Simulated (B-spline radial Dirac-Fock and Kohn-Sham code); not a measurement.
**Scattering functions of Bk**

System: the free berkelium atom, configuration 1s2 2s2 2p6 3s2 3p6 3d10 4s2 4p6 4d10 4f14 5s2 5p6 5d10 5f9 6s2 6p6 6d1 7s1 (an excited configuration).

Calculated with a B-spline atomic structure program, using Dirac-Fock orbitals of the configuration average with a finite nucleus. f₀ is the Fourier transform of the spherical electron density, S the Waller-Hartree incoherent function, and s = sin θ/λ. The electron scattering factor follows from the Mott-Bethe formula f_e = 0.023934 Å⁻¹·(Z − f₀)/s².

| s (Å⁻¹) | f₀ | S | f_e (Å) |
| --- | --- | --- | --- |
| 0 | 97.000 | 0.000 | – |
| 0.05 | 95.344 | 2.128 | 15.852 |
| 0.1 | 91.642 | 5.628 | 12.824 |
| 0.15 | 87.196 | 9.120 | 10.429 |
| 0.2 | 82.440 | 12.393 | 8.712 |
| 0.25 | 77.652 | 15.347 | 7.409 |
| 0.3 | 73.070 | 18.103 | 6.364 |
| 0.35 | 68.835 | 20.731 | 5.503 |
| 0.4 | 64.993 | 23.221 | 4.788 |
| 0.45 | 61.527 | 25.552 | 4.193 |
| 0.5 | 58.395 | 27.739 | 3.696 |
| 0.6 | 52.943 | 31.791 | 2.929 |
| 0.7 | 48.328 | 35.525 | 2.377 |
| 0.8 | 44.361 | 38.978 | 1.969 |
| 0.9 | 40.918 | 42.177 | 1.657 |
| 1 | 37.899 | 45.148 | 1.415 |
| 1.1 | 35.217 | 47.887 | 1.222 |
| 1.2 | 32.797 | 50.375 | 1.067 |
| 1.4 | 28.540 | 54.591 | 0.836 |
| 1.6 | 24.892 | 58.007 | 0.674 |
| 1.8 | 21.812 | 60.941 | 0.555 |
| 2 | 19.308 | 63.595 | 0.465 |
| 2.5 | 15.240 | 69.447 | 0.313 |
| 3 | 13.017 | 74.282 | 0.223 |
| 3.5 | 11.325 | 78.028 | 0.167 |
| 4 | 9.730 | 80.849 | 0.131 |
| 5 | 7.097 | 84.797 | 0.086 |
| 6 | 5.573 | 87.521 | 0.061 |

f₀ starts at the number of electrons, 97, and has fallen to half at s ≈ 0.70 Å⁻¹. The sum of ⟨r²⟩ over the electrons is 99.77 bohr². It fixes the forward electron scattering factor, f_e(0) = (a₀/3)Σ⟨r²⟩ = 17.599 Å.
